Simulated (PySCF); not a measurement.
## Ionisation energy along the 2-electron series

Calculated with PySCF 2.14 and a two-component X2C-1e Hamiltonian (Gaussian nucleus, no Breit or QED terms), each ion in its own even-tempered basis scaled to its charge; GMP2 freezes nothing and drops the highest virtual spinors. Values in eV. NIST values: (m) measured, (s) semi-empirical, (t) theoretical.

| ion | configuration | GHF (screened spin-orbit) | GMP2 (screened spin-orbit) | NIST |
| --- | --- | --- | --- | --- |
| U⁹⁰⁺ | 1s2 | 129979.0 | 129981.7 | 129569.9 ± 0.7 (t) |
| Np⁹¹⁺ | 1s2 | 133329.9 | 133332.6 | 132911 ± 3 (t) |
| Pu⁹²⁺ | 1s2 | 136743.3 | 136746.0 | 136305.1 ± 2.4 (t) |
| Am⁹³⁺ | 1s2 | 140226.8 | 140229.6 | 139769.5 ± 0.7 (t) |
| Cm⁹⁴⁺ | 1s2 | 143776.7 | 143779.6 | 143311 ± 4 (t) |
| Bk⁹⁵⁺ | 1s2 | 147399.1 | 147402.0 | 146917 ± 5 (t) |

Between Z = 92 and Z = 97 the GMP2 (screened spin-orbit) value grows as Z to the power 2.38.
